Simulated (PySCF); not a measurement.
Geometry (Å), atoms numbered from 1 in this order:
```xyz
17

C    -3.736    0.363    0.080
N    -2.431   -0.013    0.503
C    -1.429    0.268   -0.205
C    -0.085   -0.095    0.186
N     0.252   -0.746    1.292
N     1.571   -0.848    1.216
C     2.018   -0.261    0.073
C     3.410   -0.185   -0.333
N     3.852    0.353   -1.380
N     0.982    0.218   -0.586
H    -3.757    0.893   -0.883
H    -4.174    0.993    0.855
H    -4.343   -0.541    0.015
H    -1.482    0.803   -1.164
H     2.091   -1.310    1.946
H     4.127   -0.642    0.344
H     3.127    0.761   -1.969
```

Calculated, not measured (PySCF): coordinates at the GFN2-xTB level, NMR shieldings at PBE0/pcSseg-1/GIAO. No solvent model, no relativistic terms, one conformer, averaged over atoms made equivalent by symmetry, fast rotation or ring inversion.

Referencing at the same level of theory: 13C (186.93 ppm), 1H (31.72 ppm) against TMS; 15N (267.73 ppm) against NH3.

```json
{"atoms": "C3", "nucleus": "13C", "count": "1", "Hirshfeld charge": "0.03", "δ (ppm)": "?"}
{"atoms": "H15", "nucleus": "1H", "count": "1", "Hirshfeld charge": "0.17", "δ (ppm)": "10.08"}
{"atoms": "H17", "nucleus": "1H", "count": "1", "Hirshfeld charge": "0.11", "δ (ppm)": "?"}
{"atoms": "H11/H12/H13", "nucleus": "1H", "count": "3", "Hirshfeld charge": "0.05", "δ (ppm)": "4.04"}
{"atoms": "N10", "nucleus": "15N", "count": "1", "Hirshfeld charge": "-0.19", "δ (ppm)": "293.7"}
{"atoms": "N5", "nucleus": "15N", "count": "1", "Hirshfeld charge": "-0.13", "δ (ppm)": "340.2"}
{"atoms": "C4", "nucleus": "13C", "count": "1", "Hirshfeld charge": "0.07", "δ (ppm)": "165.3"}
{"atoms": "C7", "nucleus": "13C", "count": "1", "Hirshfeld charge": "0.08", "δ (ppm)": "?"}
{"atoms": "N9", "nucleus": "15N", "count": "1", "Hirshfeld charge": "-0.21", "δ (ppm)": "?"}
{"atoms": "H16", "nucleus": "1H", "count": "1", "Hirshfeld charge": "0.05", "δ (ppm)": "?"}
{"atoms": "N2", "nucleus": "15N", "count": "1", "Hirshfeld charge": "-0.13", "δ (ppm)": "407.6"}
{"atoms": "C1", "nucleus": "13C", "count": "1", "Hirshfeld charge": "-0.07", "δ (ppm)": "52.4"}
{"atoms": "H14", "nucleus": "1H", "count": "1", "Hirshfeld charge": "0.04", "δ (ppm)": "8.56"}
{"atoms": "C8", "nucleus": "13C", "count": "1", "Hirshfeld charge": "0.04", "δ (ppm)": "155.9"}
{"atoms": "N6", "nucleus": "15N", "count": "1", "Hirshfeld charge": "0.00", "δ (ppm)": "228.4"}
```

Question: Fill in the missing shifts.

Answer: 
- C3: 157.8 ppm, carbon bonded to C, N, H
- C7: 154.8 ppm, carbon bonded to C, 2 N
- H17: 12.66 ppm, hydrogen on a nitrogen bonded to C
- H16: 8.40 ppm, hydrogen on a carbon bonded to C, N
- N9: 373.8 ppm, nitrogen bonded to C, H

OH/NH shifts are gas-phase values; hydrogen bonding in solution moves them, usually downfield. Shifts are as computed. Against solution values, carbons near 30 ppm lie about +3 ppm off and those near 130 ppm about +5 ppm. Of 1211 compounds with measured shifts, 218 miss one by over three times the rms of a fit or turn the order of signals round; such compounds aren't used in these exercises. Experimental scales use liquid or dissolved standards, which lie at an offset from isolated NH3 (liquid NH3: subtract about 20 ppm). Unscaled 15N shifts of sp2 nitrogen come out 20 to 40 ppm too high even then.

The PBE0/pcSseg-1 NMR shielding run behind this (17 atoms in its input) took 2 min (wall time) on one thread (processor not recorded).
